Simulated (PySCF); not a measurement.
Yb(NCS)2 at several levels of theory

Computed with PySCF 2.14.0 (density fitting, no spin-orbit coupling) at the geometry relaxed with PBE0:

```xyz
7
Yb(NCS)2 (singlet)
Yb    0.0000    0.0000   -0.5933
N     2.0167    0.0000    0.3002
C     3.1133    0.0000    0.7823
S     4.5743    0.0000    1.4113
N    -2.0167    0.0000    0.3002
C    -3.1133    0.0000    0.7823
S    -4.5743    0.0000    1.4113
```

```json
{"level": "PBE0", "basis": "Yb def2-SVP with ECP28, N def2-SVP, C def2-SVP, S def2-SVP", "state": "singlet", "HOMO (eV)": "-6.33", "gap (eV)": "3.77", "charge on Yb1 (e)": "1.20", "population of f-type functions on Yb1 (core shells left out)": "13.99", "dipole about the centre of mass (D)": "7.49", "largest force component (eV/Å)": "0.01"}
{"level": "r2SCAN", "basis": "the same", "state": "singlet", "HOMO (eV)": "-3.81", "gap (eV)": "1.00", "charge on Yb1 (e)": "1.17", "population of f-type functions on Yb1 (core shells left out)": "13.94", "dipole about the centre of mass (D)": "7.31", "largest force component (eV/Å)": "0.97"}
```

Charges are Mulliken's, which hang on the basis. The relaxation used the grid (50, 194), these runs (75, 302) or, all-electron (x2c bases, spin-free X2C Hamiltonian), (99, 590).

Problem. What does TPSS with Yb def2-SVP with ECP28, N def2-SVP, C def2-SVP, S def2-SVP give here?

Solution. state singlet, HOMO (eV) -3.95, gap (eV) 0.82, charge on Yb1 (e) 1.14, population of f-type functions on Yb1 (core shells left out) 13.94, dipole about the centre of mass (D) 7.21, largest force component (eV/Å) 1.35. Time: 52 s on 4 threads of Intel(R) Xeon(R) Processor @ 2.50GHz (Skylake/Cascade Lake), on a shared host, from an already converged density.

In the first row's basis the gap widens with exact exchange: 0.8 to 1.0 eV for TPSS, r2SCAN (none); 3.8 eV for PBE0 (a fixed share).

Small gap, closed shell not tested for a spin-broken solution: TPSS, r2SCAN.
